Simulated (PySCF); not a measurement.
## Structure elucidation problem

An unknown has the formula C$_{3}$H$_{12}$OSi$_{2}$. Its calculated NMR data are:

1H NMR (600 MHz, computed): δ 5.51 (m, 1H), 3.34 (d, 3H), 1.17 (d, 3H), 1.14 (d, 3H), 0.90 (br s, 1H), 0.68 (m, 1H).

13C{1H} NMR (computed): δ 22.1 (CH), 20.4 (CH3), 19.5 (CH3).

Single conformer, non-relativistic, gas phase, fast rotation and ring inversion assumed for equivalent nuclei. Geometry from GFN2-xTB; GIAO PBE0/pcSseg-1 shieldings; PySCF.

Shifts are taken against calculated references (same method and geometry level): 1H, 13C vs TMS.

Which candidate is it?
A. COCC([SiH3])[SiH3]
B. C[SiH2]O[SiH](C)C
C. CO[Si](C)(C)[SiH3]
D. CC(C)[SiH2]O[SiH3]
E. C[SiH2][C@@H](C)O[SiH3]
F. CC(C)[Si@H](O)[SiH3]

Results:

F. 

1. Rings plus π bonds: 0.
2. 3 carbon signals for 3 carbons: no two carbons are equivalent.
3. Carbon types of the structure: 1 × CH, 2 × CH3, leaving 5 H on heteroatoms.
4. δC 20.4, 19.5: methyl carbon; a saturated carbon with 1 carbon neighbour and no heteroatom attached.
5. δH 5.51: hydrogen on a silicon bonded to C, O, Si.
6. δH 3.34: hydrogen on a silicon bonded to Si.
7. δH 0.90: hydrogen on an oxygen bonded to Si; exchangeable, gas-phase position.
8. δH 0.68: hydrogen on an sp3 CH bonded to Si; an electropositive neighbour shields it, as in TMS itself.

The others: COCC([SiH3])[SiH3] would give 4 signals for carbon-bound and other non-exchanging H, not 5; C[SiH2]O[SiH](C)C would give 2 carbon signals, not 3; CC(C)[SiH2]O[SiH3] would give 2 carbon signals, not 3; CO[Si](C)(C)[SiH3] would give 2 carbon signals, not 3; C[SiH2][C@@H](C)O[SiH3] would give 6 signals for carbon-bound and other non-exchanging H, not 5.

Exchangeable OH/NH protons stand at their gas-phase positions; hydrogen bonding in a real sample shifts them, mostly to higher δ. Shifts are as computed. Against solution values, carbons near 30 ppm lie about +3 ppm off and those near 130 ppm about +5 ppm. Of 1211 compounds with measured shifts, 218 miss one by over three times the rms of a fit or turn the order of signals round; such compounds aren't used in these exercises. No couplings were computed; multiplicities are counted from neighbouring protons, with m where these are inequivalent, close in shift, in a saturated or five-membered ring or joined by F or P, and br s for small geminal =CH2 splittings.

Run times: 6 timed runs behind this (PBE0/pcSseg-1 NMR shielding; inputs of 18 atoms) took 21 to 52 s of wall time each (median 40 s), on one thread of various Arm Neoverse processors. The hosts were shared with other jobs, which can slow a run.
